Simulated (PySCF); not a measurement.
HGe, charge +1, singlet, geometry from GFN2-xTB (a state made from the parent by changing its charge). Base run: PBE/6-31G* (PySCF).

Input for PySCF:
```python
from pyscf import gto, scf, dft, solvent

mol = gto.Mole()
mol.atom = '''
    Ge   -0.000000   -0.000000   -0.049411
    H     0.000000    0.000000    1.581143
'''
mol.basis = '6-31g*'
mol.charge = 1
mol.spin = 0
mol.verbose = 4
mol.build()

mf = dft.RKS(mol)
mf.xc = 'pbe'
mf.kernel()
```

Base: HOMO-LUMO gap (eV) 2.70.

A changed run: ΔE vs base (kJ/mol) -285.4; HOMO-LUMO gap (eV) 2.91.

**Question.** What was changed between the two runs?
A. model = IEF-PCM; solvent = 2-propanol; r_probe = 0.5
B. model = IEF-PCM; solvent = n-hexane
C. model = ddCOSMO; solvent = 2-propanol

**Answer.** C, model = ddCOSMO; solvent = 2-propanol

The base is the gas phase, so ΔE is the electrostatic part of solvation at a fixed geometry, without cavity and dispersion terms.
